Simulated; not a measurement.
A set of 12 reactions (group exchange), with CCSD(T)/CBS values in kJ/mol:

```json
{"reaction": "`Cl[SiH2][ZnH]` + `[AlH3]` → `[AlH2][SiH2][ZnH]` + HCl", "ΔE": "64.8"}
{"reaction": "`O=C[CH2][ZnH]` + `COC(C)Cl` → `C[CH](Cl)[ZnH]` + `COCC=O`", "ΔE": "68.6"}
{"reaction": "`BC(F)(F)F` + `OC([SiH3])[SiH2]Cl` → `BC([SiH3])[SiH2]Cl` + `OC(F)(F)F`", "ΔE": "-152.4"}
{"reaction": "`FC(F)(F)[TeH]` + `[SiH3]O/C=C\\S` → `[SiH3]O/C=C\\[TeH]` + `FC(F)(F)S`", "ΔE": "-10.3"}
{"reaction": "`[SiH3][O][SbH2]` + `FBO[SiH3]` → `FBO[SiH2][SiH3]` + `[OH][SbH2]`", "ΔE": "102.3"}
{"reaction": "`[AlH2][S][SnH3]` + `F/C=C/[SiH3]` → `F/[C]([AlH2])=C\\[SiH3]` + `[SH][SnH3]`", "ΔE": "128.8"}
{"reaction": "`CCNCN` + `[AlH2][SiH3]` → `NC[SiH2][AlH2]` + `CCN`", "ΔE": "-28.0"}
{"reaction": "`F[Si]1([SeH])CO1` + `C[SiH3]` → `[SiH3]C[SeH]` + `F[SiH]1CO1`", "ΔE": "114.3"}
{"reaction": "`BC(C=O)[SiH2]Cl` + SiH₄ → `BC([SiH3])[SiH2]Cl` + `C=O`", "ΔE": "-24.8"}
{"reaction": "`C[SiH](C)[SiH2]Cl` + `[NH2][AlH2]` → `C[SiH](C)[AlH][NH2]` + `[SiH3]Cl`", "ΔE": "6.8"}
{"reaction": "`N[SiH2]O[Si](N)(Cl)Cl` + `CC1C=C1` → `N[SiH2]O[SiH](N)Cl` + `CC1(Cl)C=C1`", "ΔE": "138.5"}
{"reaction": "`O[SiH2]F` + `CC/C=C/CC` → `CC[SiH](O)F` + `C=CCC`", "ΔE": "-30.8"}
```

Computed with an electronic-structure code on PBE0-D4/def2-TZVP structures; ΔE is electronic, products minus reactants. CCSD(T)/CBS adds triple-zeta CCSD(T) − MP2 to the extrapolated MP2 energy (def2 sets, frozen cores). This one scheme is used for every species. Double bonds are as drawn, so ΔE can hold a change between cis and trans. DFT in def2-TZVPP. B3LYP here is the variant with VWN-RPA as its local correlation; programs differ in this. def2 core potentials past Kr. For Sb, Se, Sn, Te outer-core shells are correlated without core-valence functions, which leaves a few kJ/mol of doubt a bond. Scalar relativity is left out up to krypton. Each species was taken in one conformer, which may not be the lowest.

(1) Give the mean, mean absolute and largest difference (level minus CCSD(T)/CBS, kJ/mol) for: r2SCAN-D4, PBE0-D4, B3LYP-D4, PBE, PBE0, B3LYP, MP2/def2-TZVPP, SCS-MP2/def2-TZVPP, CCSD/def2-TZVPP, CCSD(T)/def2-TZVPP, MP2/def2-QZVPP, SCS-MP2/def2-QZVPP, MP2/CBS(def2), CCSD/CBS(def2). (Best estimate.)

The largest T1 diagnostic in the set is 0.016, for `O=C[CH2][ZnH]` (customary mark 0.02).

CCSD(T)/CBS is a level of theory with its own doubt, and the functionals carry their triple-zeta basis error, so these figures describe this set and don't rank the functionals.

Answers

(1) The calculation gave: 
```json
{"level": "r2SCAN-D4", "mean": "0.7", "mean absolute": "5.3", "largest": "10.0"}
{"level": "PBE0-D4", "mean": "-1.5", "mean absolute": "5.0", "largest": "-19.0"}
{"level": "B3LYP-D4", "mean": "2.0", "mean absolute": "4.6", "largest": "11.8"}
{"level": "PBE", "mean": "-2.1", "mean absolute": "8.4", "largest": "-27.6"}
{"level": "PBE0", "mean": "-1.4", "mean absolute": "4.9", "largest": "-17.6"}
{"level": "B3LYP", "mean": "2.3", "mean absolute": "5.1", "largest": "15.5"}
{"level": "MP2/def2-TZVPP", "mean": "1.2", "mean absolute": "4.1", "largest": "-12.9"}
{"level": "SCS-MP2/def2-TZVPP", "mean": "1.9", "mean absolute": "4.1", "largest": "15.1"}
{"level": "CCSD/def2-TZVPP", "mean": "-0.2", "mean absolute": "2.7", "largest": "5.1"}
{"level": "CCSD(T)/def2-TZVPP", "mean": "-0.9", "mean absolute": "2.5", "largest": "-4.6"}
{"level": "MP2/def2-QZVPP", "mean": "1.7", "mean absolute": "4.3", "largest": "10.7"}
{"level": "SCS-MP2/def2-QZVPP", "mean": "2.4", "mean absolute": "3.4", "largest": "15.1"}
{"level": "MP2/CBS(def2)", "mean": "2.1", "mean absolute": "4.5", "largest": "10.0"}
{"level": "CCSD/CBS(def2)", "mean": "0.7", "mean absolute": "1.2", "largest": "3.9"}
```

Wall times of runs on species here (2 to 18 atoms): PBE0-D4/def2-TZVPP single point (47 runs), 0.2 to 6 s each on 2 to 4 threads, plus one NVIDIA H100 GPU for 4 of the runs; B3LYP-D4/def2-TZVPP single point (47 runs), 0.25 to 9 s each on 2 to 4 threads, plus one NVIDIA H100 GPU for 4 of the runs; CCSD(T)/def2-QZVPP single point (7 runs), 0.95 to 77 s each on 2 threads, plus one NVIDIA H100 GPU for one of the runs; MP2/def2-QZVPP single point (35 runs), 3.2 to 48 s each on 2 to 4 threads, plus one NVIDIA H100 GPU for 4 of the runs; CCSD(T)/def2-TZVPP single point (43 runs), 0.25 s to 21 min each on 2 to 4 threads, plus one NVIDIA H100 GPU for 5 of the runs; PBE0-D4/def2-TZVP vibrational analysis (31 runs), 1.5 s to 3.6 min each on 2 to 4 threads. They ran on various AMD EPYC, Arm Neoverse and Intel Xeon processors (where recorded). Some hosts and some GPUs were shared with other jobs. The program was a development build.
